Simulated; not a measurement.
Consider the formal exchange of groups at the Se–Ga bond: `[OH][GaH][SeH]` + `C#CO` → `OC#C[SeH]` + `[OH][GaH2]`.

Calculated with an electronic-structure code (gas phase, PBE0-D4/def2-TZVP geometries, no zero-point term in ΔE). CBS: MP2 limit from def2 TZ/QZ plus the TZ coupled-cluster correction, frozen cores. This one scheme is used for every species. DFT in def2-TZVPP. HSE06 is defined as in plane-wave codes. For Ga, Se outer-core shells are correlated without core-valence functions, which leaves a few kJ/mol of doubt a bond. Scalar relativity is left out up to krypton. Each species was taken in one conformer, which may not be the lowest.

`[OH][GaH][SeH]`:

```xyz
6

O     1.243   -0.318    0.942
Ga    0.271   -0.549   -0.533
Se   -1.668    0.705   -0.831
H     0.900    0.337    1.553
H     0.756   -1.588   -1.576
H    -1.502    1.413    0.445
```

`C#CO`:

Cartesian coordinates in Å:
```
C -0.366 0.985 -0.366
C 0.079 -0.099 -0.120
O 0.585 -1.282 0.073
H -0.762 1.947 -0.578
H 0.464 -1.551 0.992
```

`OC#C[SeH]`:

```xyz
6

O     1.945    0.540    0.466
C     0.775    0.115    0.096
C    -0.302   -0.346   -0.183
Se   -1.840   -1.109   -0.782
H     2.120    1.413    0.093
H    -2.697   -0.615    0.311
```

`[OH][GaH2]`:

Z-matrix (Å, degrees):
```
Ga
O 1 1.788
H 1 1.565 2 117.5
H 1 1.556 2 113.8 3 180.0
H 2 0.959 1 114.1 3 0.0
```

Task: Is it downhill or uphill in electronic energy at CCSD(T)/CBS, and by how much? (Best estimate.)

Result: The calculation gave: Uphill: ΔE = +154.4 kJ/mol.

Task: What do these levels give: r2SCANh-D4, r2SCAN0-D4, HSE06-D4, PBE, BLYP, r2SCAN0, BHLYP, LC-ωPBE, HF/def2-SVP, HF/def2-TZVPP, MP2/def2-TZVPP, MP2/CBS(def2)? (Best estimate.)

Result: Computed: r2SCANh-D4 149.9, r2SCAN0-D4 152.0, HSE06-D4 146.0, PBE 139.4, BLYP 140.2, r2SCAN0 152.0, BHLYP 151.1, LC-ωPBE 142.1, HF/def2-SVP 154.5, HF/def2-TZVPP 157.7, MP2/def2-TZVPP 148.1, MP2/CBS(def2) 154.6 kJ/mol.

Task: What do rigid-rotor, harmonic-oscillator terms from PBE0-D4/def2-TZVP frequencies (298.15 K, 1 bar) make of the CCSD(T)/CBS value? (An estimate is asked.)

Result: Computed: ΔZPE = -6.2 kJ/mol, ΔH = +147.6 kJ/mol, ΔS = 0 J/(mol·K), ΔG = +147.5 kJ/mol.

Largest T1 diagnostic among the species: 0.015.

From PBE to PBE0 (25 % exact exchange), in def2-TZVPP and without D4, ΔE moves by +6.0 kJ/mol. Leaving LDA and LC-ωPBE aside and taking each functional with its dispersion term where it has one, the values, not all of them listed here, spread over 19.0 kJ/mol, from B97M-V to BHLYP-D4. In def2-TZVPP, CCSD(T) changes the Hartree–Fock value by −9.8 kJ/mol (the triples alone add −1.5 kJ/mol) and MP2 changes it by −9.6 kJ/mol.

Wall times of runs on species here (5 to 6 atoms): LC-wPBE/def2-TZVPP single point (4 runs), 0.55 to 2.4 s each; PBE0-D4/def2-TZVPP single point (4 runs), 0.45 to 2.7 s each; r2SCAN0-D4/def2-TZVPP single point (4 runs), 1 to 4.7 s each; r2SCANh-D4/def2-TZVPP single point (4 runs), 1 to 4.5 s each; PBE0-D4/def2-TZVP relaxation (4 runs), 3.5 to 21 s each; PBE0-D4/def2-TZVP vibrational analysis (4 runs), 10 to 78 s each. They ran on 2 to 4 threads of AMD EPYC 7B13 or Arm Neoverse V2 (where recorded). Some hosts were shared, so the times are rough. The program was a development build.
